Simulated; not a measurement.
Consider the ligand exchange at the Si–N bond: `CO[SiH](N)F` + `N=C=O` → `CO[SiH](F)N=C=O` + NH₃.

Isolated molecules relaxed with PBE0-D4/def2-TZVP; ΔE leaves out vibrations. CCSD(T)/CBS adds triple-zeta CCSD(T) − MP2 to the extrapolated MP2 energy (def2 sets, frozen cores). This one scheme is used for every species. DFT in def2-TZVPP. B3LYP here is the variant with VWN-RPA as its local correlation; programs differ in this. HSE06 is defined as in plane-wave codes. Each species was taken in one conformer, which may not be the lowest.

`CO[SiH](N)F`:

Z-matrix (Å, degrees):
```
C
O 1 1.411
H 1 1.091 2 108.1
H 1 1.094 2 111.6 3 -119.6
H 1 1.095 2 111.1 3 118.9
Si 2 1.626 1 125.0 3 170.1
F 6 1.604 2 106.8 1 -41.8
N 6 1.685 2 106.6 1 -164.8
H 6 1.478 2 114.6 1 73.5
H 8 1.005 6 122.1 2 -160.8
H 8 1.006 6 122.4 2 38.9
```

`N=C=O`:

Cartesian coordinates in Å:
```
N 0.245 0.695 0.207
C 0.009 -0.357 -0.338
O -0.133 -1.322 -0.966
H -0.120 0.984 1.097
```

`CO[SiH](F)N=C=O`:

```xyz
11

C    -1.310   -0.391    1.300
O    -0.727   -1.115    0.235
Si    0.086   -0.516   -1.018
F    -0.875    0.303   -1.984
N     1.267    0.581   -0.476
C     2.194    1.335   -0.526
O     3.093    2.071   -0.529
H    -0.601    0.324    1.727
H    -1.600   -1.105    2.072
H    -2.200    0.146    0.962
H     0.672   -1.633   -1.764
```

NH₃:

```xyz
4

N     0.019   -0.279   -0.039
H     0.798    0.212   -0.459
H    -0.827    0.102   -0.446
H     0.010   -0.035    0.944
```

**Question.** Is it downhill or uphill in electronic energy at CCSD(T)/CBS, and by how much? (Estimate.)

**Answer.** Computed: Downhill: ΔE = -0.41 eV.

**Question.** What do these levels give: B97M-V, B3LYP-D4, HSE06-D4, ωB97X-V, ωB97M-V, r2SCAN, PBE0, RPA@PBE/def2-TZVPP, CCSD(T)/def2-SVP, MP2/def2-TZVPP, SCS-MP2/def2-TZVPP, SCS-MP2/def2-QZVPP? (An estimate is asked.)

**Answer.** The calculation gave: B97M-V -0.41, B3LYP-D4 -0.41, HSE06-D4 -0.39, ωB97X-V -0.38, ωB97M-V -0.37, r2SCAN -0.37, PBE0 -0.37, RPA@PBE/def2-TZVPP -0.40, CCSD(T)/def2-SVP -0.42, MP2/def2-TZVPP -0.44, SCS-MP2/def2-TZVPP -0.44, SCS-MP2/def2-QZVPP -0.43 eV.

Largest T1 diagnostic among the species: 0.018.

From BLYP to BHLYP (50 % exact exchange), in def2-TZVPP and without D4, ΔE moves by −0.06 eV. Leaving LDA and LC-ωPBE aside and taking each functional with its dispersion term where it has one, the values, not all of them listed here, spread over 0.09 eV, from BHLYP-D4 to PBE-D4. LDA lies +0.05 eV from PBE without D4.

Wall times of runs on species here (4 to 11 atoms): PBE0-D4/def2-TZVPP single point (4 runs), 0.46 to 27 s each on 2 to 4 threads, plus one NVIDIA H100 GPU for one of the runs; B3LYP-D4/def2-TZVPP single point (4 runs), 0.83 to 12 s each on 2 to 4 threads, plus one NVIDIA H100 GPU for one of the runs; wB97M-V/def2-TZVPP single point (4 runs), 1.9 to 31 s each on 2 to 4 threads, plus one NVIDIA H100 GPU for one of the runs; PBE0-D4/def2-TZVP vibrational analysis (4 runs), 7.5 to 87 s each on 2 to 4 threads, plus one NVIDIA H100 GPU for one of the runs. The processor was AMD EPYC 7R13 (where recorded). Some hosts and some GPUs were shared with other jobs. The program was a development build.
